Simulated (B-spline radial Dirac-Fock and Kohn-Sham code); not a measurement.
EELS cross sections of the Po O3 edge

System: the free polonium atom, configuration [Xe] 4f14 5d10 6s2 6p4. The computed values come from a B-spline atomic structure program: the first Born approximation with generalised oscillator strengths from a Dirac-Hartree-Slater potential (longitudinal and transverse terms; continuum final states only, so no white lines or fine structure). The edge is taken at 104.0 eV (tabulated value).

Partial cross sections σ(β, Δ) in barn, integrated over a window Δ above the edge and up to the collection semi-angle β, for parallel illumination:

```
E₀ (kV)  β (mrad)  Δ = 25 eV  Δ = 50 eV  Δ = 100 eV  Δ = 200 eV  Δ = 300 eV
     60        10      10500      15500       19500       22200       23200
     60        50      27500      45700       62600       74200       77600
     60       100      28300      47700       66800       83200       89800
    100         5       5680       8290       10500       12000       12600
    100        20      14800      23300       29800       33600       35000
    100        50      19200      32100       44600       54500       57900
    100       100      19300      32400       45400       56500       61200
    120         5          ?          ?           ?           ?           ?
    120        10       8680      13000       16400       18700       19600
    120        50      17000      28400       39500       48700       52100
    200         5       5000       7380        9360       10800       11400
    300        20       9910      16300       22300       26500       27800
    300        50      10200      17000       23800       29600       32100
    300       100      10200      17000       23800       29600       32100
```

Question: Give the row for 120 kV and 5 mrad.

Answer: 5450 b for 25 eV, 7980 b for 50 eV, 10100 b for 100 eV, 11600 b for 200 eV, 12200 b for 300 eV.
